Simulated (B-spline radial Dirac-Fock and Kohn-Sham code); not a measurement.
## Elastic scattering of 165 eV positrons by neutral neptunium

Method: relativistic (Dirac) partial waves in the static field of the Dirac-Fock atom, without polarisation or absorption potentials. Computed with a B-spline atomic structure program. Below a few hundred eV the neglected polarisation potential matters, most of all at small angles.

The run's input, task.json:

```json
{"items": [{
  "Z": 93,
  "q": 0,
  "cfg": [[1, 0, 2], [2, 0, 2], [2, 1, 6], [3, 0, 2], [3, 1, 6], [3, 2, 10], [4, 0, 2], [4, 1, 6], [4, 2, 10], [4, 3, 14], [5, 0, 2], [5, 1, 6], [5, 2, 10], [5, 3, 4], [6, 0, 2], [6, 1, 6], [6, 2, 1], [7, 0, 2]],
  "A": 237,
  "rrms": 5.7436,
  "do": "elastic",
  "energies": [[165.0, 1]],
  "theta": [5, 10, 15, 20, 25, 30, 35, 40, 45, 50, 55, 60, 65, 70, 75, 80, 85, 90, 95, 100, 105, 110, 115, 120, 125, 130, 135, 140, 145, 150, 155, 160, 165, 170, 175]
}]}
```

Launch: `python xray2_run.py task.json out`

```tsv
θ (°)	dσ/dΩ (a₀²/sr)
5	153
10	69.8
15	27.2
20	12.1
25	6.49
30	3.97
35	2.67
40	1.92
45	1.45
50	1.14
55	0.916
60	0.751
65	0.627
70	0.531
75	0.457
80	0.398
85	0.351
90	0.313
95	0.281
100	0.255
105	0.233
110	0.214
115	0.199
120	0.185
125	0.174
130	0.165
135	0.157
140	0.150
145	0.144
150	0.139
155	0.135
160	0.132
165	0.130
170	0.128
175	0.127
```

The total elastic cross section is 29.4 a₀², the first transport cross section 4.42 a₀² and the second, weighted with (3/2) sin²θ, 7.65 a₀². The mean deflection is ⟨1 − cos θ⟩ = 0.150, and 4.2 % of the collisions scatter beyond 90°.

Phase shifts modulo π (rad) for κ = −1 to −5: -0.766, 0.416, 1.260, -1.299, -0.904.
